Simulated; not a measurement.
Input:
A basis named .json is the Basis Set Exchange file of that set.

Input:
```yaml
crystal:
  periodic: [false, false, false]
  atoms:
    - {symbol: S, position_ang: [1.56923687, -0.30498979, 0.11767735]}
    - {symbol: C, position_ang: [0.09578570, -0.03208337, 0.02546648]}
    - {symbol: S, position_ang: [-1.48646509, 0.34133103, -0.18265028]}
    - {symbol: H, position_ang: [-1.89906265, -0.38895954, 0.88676794]}
basis:
  gaussian:
    orbitals: aug-cc-pV_Q+d_Z.json
hamiltonian:
  xc: hf
total_charge: 1
```

Q: Which total energy does the run end on?

A: -833.25220 Eh (HF/aug-cc-pV(Q+d)Z). The basis has 304 functions.

It need not be the lowest isomer of its formula.
